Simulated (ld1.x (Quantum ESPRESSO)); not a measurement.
## Building the PAW potential for Hg (Z = 80) (LDA (PZ), fully relativistic).

The input file (ld1.x (Quantum ESPRESSO) 7.5):

```
&input
   title='Hg', zed=80., rel=2, dft='PZ', iswitch=3,
   config='[Xe] 4f14 5d10 6s1.5 6p0.5', rel_dist='average',
   nld=7, rlderiv=2.40, eminld=-9.0, emaxld=5.0, deld=0.04
 /
 &inputp
   pseudotype=3, lpaw=.true., tm=.true., lloc=-2, rcloc=0.70,
   nlcc=.true., rcore=0.35,
   which_augfun='BESSEL', rmatch_augfun=0.65,
   file_pseudopw='Hg.UPF', file_wfcaegen='ae.wfc', file_wfcncgen='nc.wfc', file_beta='beta', file_chi='chi', file_wfcusgen='us.wfc'
 /
8
6S  1  0   1.50   0.00  1.95  2.20  0.0
6S  1  0   0.00   0.70  1.95  2.20  0.0
6P  2  1   0.50   0.00  1.80  2.20  0.0
6P  2  1   0.00   1.55  1.80  2.20  0.0
5D  3  2  10.00   0.00  1.65  1.85  0.0
5D  3  2   0.00  -0.45  1.65  1.85  0.0
4F  4  3  14.00   0.00  0.55  0.75  0.0
4F  4  3   0.00  -5.40  0.55  0.75  0.0
 &test
   configts(1)='4f14 5d10 6s1.5 6p0.5'
 /
```

Command:

```bash
ld1.x < Hg.in > Hg.out
```

The program printed (shortened: banner, matrices, multipoles, cross overlaps and the repeated all-electron block are left out):

```
[... start of the log left out ...]

     Wfc 6P LC norm =  0.99997734 SC norm =  0.00001886 missing  0.00000379
     Speed at rcutus      0.447 a.u.,  v/c =  0.003265,  (v/c)^2 =  0.00001066

     Wfc 5D LC norm =  0.99974620 SC norm =  0.00025374 missing  0.00000006
     Speed at rcutus      0.733 a.u.,  v/c =  0.005350,  (v/c)^2 =  0.00002862

     Wfc 5D LC norm =  0.99976691 SC norm =  0.00023086 missing  0.00000222
     Speed at rcutus      0.795 a.u.,  v/c =  0.005801,  (v/c)^2 =  0.00003366

     Wfc 4F LC norm =  0.99858318 SC norm =  0.00141682 missing  0.00000000
     Speed at rcutus      3.113 a.u.,  v/c =  0.022714,  (v/c)^2 =  0.00051593

     Wfc 4F LC norm =  0.99861238 SC norm =  0.00138762 missing  0.00000000
     Speed at rcutus      3.199 a.u.,  v/c =  0.023343,  (v/c)^2 =  0.00054490
      Wfc-us  6S rcutus= 2.210  Estimated cut-off energy=     9.13 Ry
      Wfc-us  6S rcutus= 2.210  Estimated cut-off energy=    11.24 Ry
      Wfc-us  6P rcutus= 2.210  Estimated cut-off energy=    14.58 Ry
      Wfc-us  6P rcutus= 2.210  Estimated cut-off energy=    14.08 Ry
      Wfc-us  6P rcutus= 2.210  Estimated cut-off energy=    17.00 Ry
      Wfc-us  6P rcutus= 2.210  Estimated cut-off energy=    15.99 Ry
      Wfc-us  5D rcutus= 1.855  Estimated cut-off energy=    34.12 Ry
      Wfc-us  5D rcutus= 1.855  Estimated cut-off energy=    33.94 Ry
      Wfc-us  5D rcutus= 1.855  Estimated cut-off energy=    36.80 Ry
      Wfc-us  5D rcutus= 1.855  Estimated cut-off energy=    35.48 Ry
      Wfc-us  4F rcutus= 0.754  Estimated cut-off energy=   282.73 Ry
      Wfc-us  4F rcutus= 0.754  Estimated cut-off energy=   282.41 Ry
      Wfc-us  4F rcutus= 0.754  Estimated cut-off energy=   307.42 Ry
      l=   3 integral=    0.000007493 r(ikk)     0.854681294

 %%%%%%%%%%%%%%%%%%%%%%%%%%%%%%%%%%%%%%%%%%%%%%%%%%%%%%%%%%%%%%%%%%%%%%%%%%%%%%
     Error in routine compute_chi (1):
     chi too large beyond r_c
 %%%%%%%%%%%%%%%%%%%%%%%%%%%%%%%%%%%%%%%%%%%%%%%%%%%%%%%%%%%%%%%%%%%%%%%%%%%%%%

     stopping ...
```

The run stopped because the function χ = (ε − T − V_loc)φ does not vanish beyond the cutoff radius.

The run took about 0.15 s on one core of a shared server CPU.
